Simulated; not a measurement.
Rg I, configuration [Rn] 5f14 6d10 7s1 (a chosen configuration; the ground configuration is not known). Calculated with a radial shooting solver on a logarithmic mesh with Libxc functionals: Dirac Kohn-Sham, SOGGA, spin-unpolarised, spherical densities, point nucleus.

Normalised radial functions P(r) = r R(r) (large component), r in bohr:

r	6d5/2
0.001829	0.0001
0.002146	0.0001
0.002498	0.0002
0.002932	0.0003
0.003413	0.0004
0.004005	0.0006
0.004662	0.0009
0.005471	0.0014
0.00637	0.0021
0.007475	0.0033
0.008702	0.0049
0.01021	0.0073
0.01189	0.0107
0.01395	0.0157
0.01624	0.0224
0.01906	0.0321
0.02219	0.0445
0.02604	0.0614
0.03031	0.0814
0.03557	0.1063
0.04141	0.1325
0.0486	0.1599
0.05657	0.1813
0.06639	0.1924
0.07729	0.1845
0.0907	0.1495
0.1056	0.0871
0.1239	-0.0060
0.1442	-0.1076
0.1693	-0.2039
0.1971	-0.2560
0.2313	-0.2412
0.2692	-0.1495
0.3159	0.0138
0.3678	0.1910
0.4316	0.3380
0.5025	0.3846
0.5897	0.3050
0.6865	0.1177
0.8056	-0.1493
0.9378	-0.4091
1.101	-0.6313
1.281	-0.7603
1.503	-0.8017
1.75	-0.7647
2.054	-0.6711
2.391	-0.5553
2.806	-0.4273
3.267	-0.3139
3.834	-0.2130
4.463	-0.1387
5.237	-0.0824
6.097	-0.0463
7.155	-0.0228
8.329	-0.0104

6d5/2: eigenvalue -5.349 eV, 3 radial nodes at r = 0.123, 0.312, 0.739 bohr, <r> = 1.94 bohr, 90 % of the charge inside 3.03 bohr.

The calculation behind this took 0.32 s on one thread (processor not recorded).
